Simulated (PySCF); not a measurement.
PySCF was given this input:
```python
from pyscf import gto, scf, dft

mol = gto.M(
    atom='''
Ge    0.001533   -0.009692    1.226571
I     1.015670   -1.735556   -0.385293
I    -1.016596    1.741408   -0.355278
''',
    basis='def2-qzvp',
    ecp={'I': 'def2-qzvp'},
    charge=0,
    spin=0,
    verbose=4,
)

mf = dft.RKS(mol)
mf.xc = 'lda,vwn'
mf = mf.density_fit(auxbasis='def2-universal-jkfit')
mf.kernel()
```

### Question
What does this run give for the total energy, dipole moment, HOMO-LUMO gap, nuclear repulsion energy?

### Answer

The total energy comes out as -2668.6136 Eh, the dipole moment comes out as 1.29 D and the HOMO-LUMO gap is 2.27 eV. The nuclear repulsion energy is 411.5623 Eh.
